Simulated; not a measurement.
A made-up structure of C₂HSi₂, doublet:

```xyz
5
angstrom
C -2.4186 0.4165 -1.8551
Si 0.1408 -1.2119 0.8890
C 0.0017 0.1483 -0.1024
Si -0.8984 1.1791 -1.1020
H -0.1096 2.3345 -1.6617
```

It is relaxed with PBE-D4/def2-SVP and then PBE0-D4/def2-TZVP. Atoms count as bonded within 1.22 times the sum of their covalent radii (H–H: 0.88 Å). The end point is not checked to be a true minimum.

Question: Does its bonding change? (Judge from chemistry; the calculation decides.)

Answer: By the calculation: Yes. Formed: C1–Si2, C1–C3; broken: none.

Where it ends: The first stage lowers the energy by 3.60 eV in 15 steps. It ends as C₂HSi₂ ([Si]1[C]2[SiH][C]12):
C1  (-1.345, -0.007, -0.800)
Si2  (-0.932, -1.125, 0.571)
C3  (0.005, 0.140, -0.336)
Si4  (-0.388, 1.199, -1.746)
H5  (-0.625, 2.659, -1.521)
(Å)

Labels in which every atom is bracketed show which atoms are joined, not bond orders.

For scale, one of the runs: PBE0-D4/def2-TZVP relaxation, 142 basis functions, launched by `dft run in.yaml --threads 2 --pin off --events-out ev --progress --plain --max-ram 4352MiB`. The run took about 27 s on 2 CPU threads of an Arm Neoverse V1 (shared host).
